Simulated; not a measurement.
The numbers below are computed, except where a source is named.
Species: Th V. Configuration: [Rn].

Code: a radial shooting solver on a logarithmic mesh with Libxc functionals. Model: scalar-relativistic Kohn-Sham, SCAN, spin-polarised, spherical densities, finite nucleus; meta-GGA in the generalised Kohn-Sham scheme; Fermi nuclear charge, rms radius 5.7848 fm.

Energy parts (Ry):
| part | energy |
|---|---|
| total | -52870.2624 |
| kinetic | 61564.4104 |
| electron-nucleus | -133059.2646 |
| Hartree | 19532.5508 |
| exchange-correlation | -907.9590 |

Orbitals (lengths in bohr, moments of r in powers of bohr; <r^-3> diverges for s and p1/2):
orbital,occ.,eigenvalue (Ry),<r^4>,<r^-3>
1s,2,-8089.641,2.203e-07,-
2s,2,-1504.775,0.00003045,-
2p,6,-1260.136,0.00002716,43310
3s,2,-380.1539,0.001075,-
3p,6,-311.5343,0.001264,10420
3d,10,-249.6440,0.0009775,1178
4s,2,-98.01259,0.02200,-
4p,6,-75.48376,0.03024,2705
4d,10,-51.96451,0.03858,277.9
4f,14,-26.87881,0.04691,61.12
5s,2,-23.53284,0.4166,-
5p,6,-16.68193,0.6821,614.1
5d,10,-9.20826,1.452,51.12
6s,2,-5.82414,9.488,-
6p,6,-4.08791,18.70,111.1

The highest occupied level is 6p at -55.619 eV. For comparison, the ionisation energy in NIST's Atomic Spectra Database is 58 eV (theoretical). In exact Kohn-Sham theory the highest level is minus the ionisation energy, but local and semilocal functionals leave it too shallow, through self-interaction and a potential that decays too fast; potentials with the right tail come closer. Summed over all electrons, <r^2> = 47.41 bohr^2, which gives a Langevin (diamagnetic) susceptibility term of -37.5 x 10^-6 cm^3/mol. The electron density at the nucleus is 5.725e+06 e/bohr^3 (large components only).

Beside tabulated values, note that scalar-relativistic runs lack spin-orbit coupling.

Empty levels of this run are not shown, since the potential may be unsettled where no density lies.

Time and hardware: the run behind this took 0.32 s of wall time on one thread (processor not recorded).
